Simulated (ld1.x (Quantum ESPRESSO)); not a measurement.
# Scattering properties, ultrasoft potential for Sn

tin, ultrasoft, made with ld1.x (Quantum ESPRESSO) 7.5 (PBE, scalar-relativistic). Core [Kr], reference 4d10 5s2 5p0 (charge +2). Waves: 5s (bound): rcut 1.75, rcutus 1.85 bohr; 5s channel at -1.6 Ry: rcut 1.75, rcutus 1.85 bohr; 5p (bound, empty): rcut 1.90, rcutus 2.55 bohr; 5p channel at -0.65 Ry: rcut 1.90, rcutus 2.55 bohr; 4d (bound): rcut 1.20, rcutus 1.50 bohr; 4d channel at 1.35 Ry: rcut 1.20, rcutus 1.50 bohr. Local part: all-electron potential smoothed inside 2.25 bohr (lloc = -1). Core correction: none. Augmentation charge: built from norm-conserving waves at rcut, not smoothed further.

The phase is arctan(r·u′/u) with u = r·R(r), unwrapped; energies in Ry, scanned from -5 to 5 Ry. A pole is an energy at which the radial function vanishes at the test radius. The pseudo phase is shifted by a multiple of π to meet the all-electron one at the reference energy, and phase errors are pseudo minus all-electron; the curves can meet again beyond the range given. Levels narrower than the energy grid can be missing from the lists of poles. Where the grid stepped over a known ghost or core level, its pole and its step of π were put in at the level’s energy.

```json
{"channel": "s", "radius (bohr)": "2.74", "reference energy (Ry)": "-1.92", "poles, all-electron": "-0.92", "poles, pseudo": "-3.84, -0.92", "unbroken range about the reference energy with phases within 0.05 rad": "-3.8 to 2.1", "phase error 1 Ry above the reference energy (rad)": "+0.000"}
{"channel": "p", "radius (bohr)": "2.74", "reference energy (Ry)": "-1.31", "poles, all-electron": "0.27", "poles, pseudo": "0.27", "unbroken range about the reference energy with phases within 0.05 rad": "below 3.1", "phase error 1 Ry above the reference energy (rad)": "+0.000"}
{"channel": "d", "radius (bohr)": "2.74", "reference energy (Ry)": "-3.18", "poles, all-electron": "-3.13, 2.40", "poles, pseudo": "-3.13, 3.69", "unbroken range about the reference energy with phases within 0.05 rad": "below -1.1", "phase error 1 Ry above the reference energy (rad)": "+0.008"}
```

A Bessel basis up to 400 Ry misses an occupied level by 0.59 Ry, so cutoffs were not judged. Note: ghost state, extra bound levels that the all-electron valence spectrum of the same l lacks: s at -52.2 eV (other channels not judged).

Phases in the p channel:

```tsv
E (Ry)	all-electron	pseudo
-5.00	1.365	1.364
-4.48	1.345	1.344
-3.96	1.317	1.317
-3.44	1.278	1.277
-2.92	1.213	1.213
-2.40	1.087	1.086
-1.88	0.733	0.733
-1.36	-0.488	-0.488
-0.84	-1.247	-1.247
-0.32	-1.461	-1.461
0.20	-1.561	-1.561
0.72	-1.627	-1.627
1.24	-1.684	-1.683
1.76	-1.746	-1.744
2.28	-1.829	-1.829
2.80	-1.977	-1.990
3.32	-2.352	-2.493
3.84	-3.445	-3.892
4.36	-4.194	-4.419
4.88	-4.429	-4.591
```

The run behind this took 2.6 s on one thread (processor not recorded).
